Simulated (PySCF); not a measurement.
Intended: methylamine (CH5N), singlet, geometry from GFN2-xTB, PBE0/6-31G*, IEF-PCM(water) (PySCF).

The PySCF input:
```python
from pyscf import gto, scf, dft, solvent

mol = gto.Mole()
mol.atom = '''
    C     0.060157    0.700592   -0.001314
    N     0.039662   -0.751725    0.002997
    H    -0.934520    1.169431   -0.017954
    H    -0.463987   -1.092953    0.815181
    H    -0.439056   -1.098165   -0.821958
    H     0.586038    1.042914    0.889314
    H     0.612946    1.037289   -0.877677
'''
mol.basis = '6-31g*'
mol.charge = 0
mol.spin = 0
mol.verbose = 4
mol.build()

mf = dft.RKS(mol)
mf.xc = 'pbe0'
mf.PCM()
mf.kernel()
```

What the program printed (banner, timings and long lists left out):

```
PySCF version 2.14.0

[INPUT] verbose = 4
[INPUT] num. atoms = 7
[INPUT] num. electrons = 18
[INPUT] charge = 0
[INPUT] spin (= nelec alpha-beta = 2S) = 0
[INPUT] symmetry False subgroup None
[INPUT] Mole.unit = angstrom
[INPUT] Symbol           X                Y                Z      unit          X                Y                Z       unit  Magmom
[INPUT]  1 C      0.060157000000   0.700592000000  -0.001314000000 AA    0.113680254475   1.323927005061  -0.002483100128 Bohr   0.0
[INPUT]  2 N      0.039662000000  -0.751725000000   0.002997000000 AA    0.074950317552  -1.420554370989   0.005663509195 Bohr   0.0
[INPUT]  3 H     -0.934520000000   1.169431000000  -0.017954000000 AA   -1.765986857929   2.209904311576  -0.033928142840 Bohr   0.0
[INPUT]  4 H     -0.463987000000  -1.092953000000   0.815181000000 AA   -0.876808355359  -2.065381837022   1.540468831949 Bohr   0.0
[INPUT]  5 H     -0.439056000000  -1.098165000000  -0.821958000000 AA   -0.829695593347  -2.075231089583  -1.553275505895 Bohr   0.0
[INPUT]  6 H      0.586038000000   1.042914000000   0.889314000000 AA    1.107451318588   1.970821831475   1.680559898741 Bohr   0.0
[INPUT]  7 H      0.612946000000   1.037289000000  -0.877677000000 AA    1.158300069148   1.960192122024  -1.658569155830 Bohr   0.0

nuclear repulsion = 42.1784134534136
number of shells = 22
number of NR pGTOs = 74
number of NR cGTOs = 38
basis = 6-31g*
ecp = {}

******** <class 'pyscf.dft.rks.RKS'> ********
method = RKS
initial guess = minao
damping factor = 0
level_shift factor = 0
DIIS = <class 'pyscf.scf.diis.CDIIS'>
diis_start_cycle = 1
diis_space = 8
diis_damp = 0
SCF conv_tol = 1e-09
SCF conv_tol_grad = None
SCF max_cycles = 50
direct_scf = True
direct_scf_tol = 1e-13
XC library pyscf.dft.libxc version 7.1.2
    S. Lehtola, C. Steigemann, M. J. T. Oliveira, and M. A. L. Marques,  SoftwareX 7, 1–5 (2018)
XC functionals = pbe0
    C. Adamo and V. Barone,  J. Chem. Phys. 110, 6158 (1999)
    M. Ernzerhof and G. E. Scuseria,  J. Chem. Phys. 110, 5029 (1999)
radial grids:
    Treutler-Ahlrichs [JCP 102, 346 (1995); DOI:10.1063/1.469408] (M4) radial grids

becke partition: Becke, JCP 88, 2547 (1988); DOI:10.1063/1.454033
pruning grids: <function nwchem_prune>
grids dens level: 3
symmetrized grids: False
atomic radii adjust function: <function treutler_atomic_radii_adjust>
small_rho_cutoff = 0
Set gradient conv threshold to 3.16228e-05
Initial guess from minao.
tot grids = 77064
init E= -95.7017709456155
  HOMO = -0.293346826361436  LUMO = 0.0488819115984906  gap/eV = 9.31252
cycle= 1 E= -95.7032024650627  delta_E= -0.00143  |g|= 0.338  |ddm|= 2.07
  HOMO = -0.159364179790051  LUMO = 0.121114980330172  gap/eV = 7.63223
cycle= 2 E= -95.6965018426437  delta_E= 0.0067  |g|= 0.386  |ddm|= 0.628
  HOMO = -0.2367466001789  LUMO = 0.0993559191181346  gap/eV = 9.14582
cycle= 3 E= -95.7304278168541  delta_E= -0.0339  |g|= 0.0294  |ddm|= 0.332
  HOMO = -0.23471915686299  LUMO = 0.101130881485354  gap/eV = 9.13895
cycle= 4 E= -95.730587967785  delta_E= -0.00016  |g|= 0.01  |ddm|= 0.0274
  HOMO = -0.235271926115944  LUMO = 0.101289994864001  gap/eV = 9.15832
cycle= 5 E= -95.7306100779269  delta_E= -2.21e-05  |g|= 0.00256  |ddm|= 0.00892
  HOMO = -0.235306518432187  LUMO = 0.101176126865123  gap/eV = 9.15616
cycle= 6 E= -95.7306116068632  delta_E= -1.53e-06  |g|= 0.000149  |ddm|= 0.00195
  HOMO = -0.235317083697782  LUMO = 0.101171153903449  gap/eV = 9.15631
cycle= 7 E= -95.7306116129113  delta_E= -6.05e-09  |g|= 1.94e-05  |ddm|= 0.000199
  HOMO = -0.235320236739949  LUMO = 0.1011687288616  gap/eV = 9.15633
cycle= 8 E= -95.7306116130409  delta_E= -1.3e-10  |g|= 3.23e-06  |ddm|= 3.89e-05
  HOMO = -0.235319576496391  LUMO = 0.101169384281783  gap/eV = 9.15633
Extra cycle  E= -95.7306116130443  delta_E= -3.41e-12  |g|= 1.82e-06  |ddm|= 6.66e-06
converged SCF energy = -95.7306116130443
```

Diagnose this run.

mf.PCM() returns a new object, which wasn't kept. The run ends without an error, but with the wrong result: -95.73061 Eh against -95.73738 Eh for the correct input (4.25 kcal/mol). Mend: mf = mf.PCM().
```diff
 mf.xc = 'pbe0'
-mf.PCM()
+mf = mf.PCM()
+mf.with_solvent.method = 'IEF-PCM'
+mf.with_solvent.eps = 78.3553
 mf.kernel()
```
